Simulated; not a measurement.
Values are calculated unless marked as measured or tabulated.
Task: Ionisation of neutral berkelium, [Rn] 5f9 7s2, to Bk+, [Rn] 5f9 7s1, under several functionals. Dirac Kohn-Sham, spin-unpolarised, spherical densities, point nucleus; open shells are shared between the two j in proportion to 2j + 1; a radial shooting solver on a logarithmic mesh with Libxc functionals. The NIST Atomic Spectra Database gives 6.198 eV (measured). Rank these functionals by the error of their Delta-SCF ionisation energy: AM05; BP86; SOGGA; LDA (Slater exchange, VWN5 correlation); RPBE; HCTH/407; exchange-only LDA; OLYP; XLYP.

Result: From best to worst: OLYP 6.149 eV (-0.049); RPBE 6.424 eV (+0.226); SOGGA 6.452 eV (+0.254); exchange-only LDA 5.907 eV (-0.291); HCTH/407 6.489 eV (+0.291); AM05 6.511 eV (+0.313); XLYP 6.548 eV (+0.351); BP86 6.736 eV (+0.538); LDA (Slater exchange, VWN5 correlation) 6.800 eV (+0.603). Spin polarisation and multiplet splitting are left out, so open shells lie too high by an amount that depends on their filling. Sharing an open shell by 2j + 1 raises it above the true ground level by a part of the spin-orbit splitting, which enters the differences from NIST.

Beside tabulated values, note that spin-unpolarised runs miss the spin-polarisation part of the exchange energy of open shells.

Cost: 18 timed runs behind this took 0.17 to 0.2 s of wall time each (median 0.18 s), on one thread (processor not recorded).
